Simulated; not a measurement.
Species: Hs II. Configuration: [Rn] 5f14 6d5 7s2.

All-electron calculation, scalar-relativistic Kohn-Sham, PBE, spin-unpolarised, spherical densities, finite nucleus; Fermi nuclear charge, rms radius 5.97 fm (estimated from 0.836 A^(1/3) + 0.57 fm); hard spherical wall at 4 bohr. Program: a radial shooting solver on a logarithmic mesh with Libxc functionals.

Energy parts (hartree):
total: -42524.4232
kinetic: 54617.3192
electron-nucleus: -111821.9286
Hartree: 15316.4951
exchange-correlation: -636.3089

Orbitals (lengths in bohr, moments of r in powers of bohr):
orbital  occ.  eigenvalue (hartree)   <1/r>
1s          2             -6399.145   170.6
2s          2             -1279.678   40.31
2p          6             -986.0904   29.84
3s          2             -339.3681   14.50
3p          6             -260.5738   11.65
3d         10             -208.8848   10.56
4s          2             -94.82504   6.352
4p          6             -69.28386   5.268
4d         10             -49.59291   4.727
4f         14             -30.75067   4.376
5s          2             -23.62546   2.989
5p          6             -15.23168   2.477
5d         10              -8.20601   2.104
6s          2              -4.03492   1.318
6p          6              -1.92899   1.007
5f         14              -1.76610   1.627
7s          2              -0.37707  0.5553
6d          5              -0.35979  0.6834
7p          0               0.15428  0.5160
6f          0               0.65201  0.4804
7d          0               0.93115  0.5696

The highest occupied level is 6d at -9.790 eV. The pressure on the wall is 93.7 GPa. The electron density at the nucleus is 2.821e+07 e/bohr^3 (large components only).

Run time: the calculation behind this took 0.15 s of wall time on one thread (processor not recorded).
